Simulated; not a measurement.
Coupled-cluster diagnostics for B₈C.

Geometry of the singlet (PBE0-D4/def2-SVP):

Cartesian coordinates in Å:
```
C -1.254 1.164 -0.127
B 1.360 1.441 -0.689
B 0.011 -0.006 0.000
B 1.920 0.062 -0.373
B 1.370 -1.275 0.135
B -0.114 1.858 -0.548
B -1.909 0.021 0.345
B -1.412 -1.393 0.690
B 0.028 -1.871 0.567
```

Correlated methods freeze 9 core orbitals. The structure comes from a short search, and lower isomers may exist.

Task: Estimate the CCSD(T) correlation energy, the shares of MP2 and (T), T1 and the reference's ⟨S²⟩ for: charge 0, singlet, own geometry in def2-TZVPP; and the rough time on 2 threads of AMD EPYC 7R13 on a shared host and a share (18 GiB) of an NVIDIA H100 80GB HBM3.

Result: 
| state | basis | correlation (eV) | MP2 share (%) | (T) share (%) | T1 | ⟨S²⟩ (pure) | wall time | remarks |
| --- | --- | --- | --- | --- | --- | --- | --- | --- |
| charge 0, singlet, own geometry | def2-TZVPP | -27.036 | 93.5 | 8.1 | 0.020 | 0.00 (0.00) | 15 s | restricted SCF unstable |
Customary marks for T1 are 0.02 (closed shells), 0.045 (open shells) and about 0.05 (3d metals). T1 stays under 0.02 throughout.
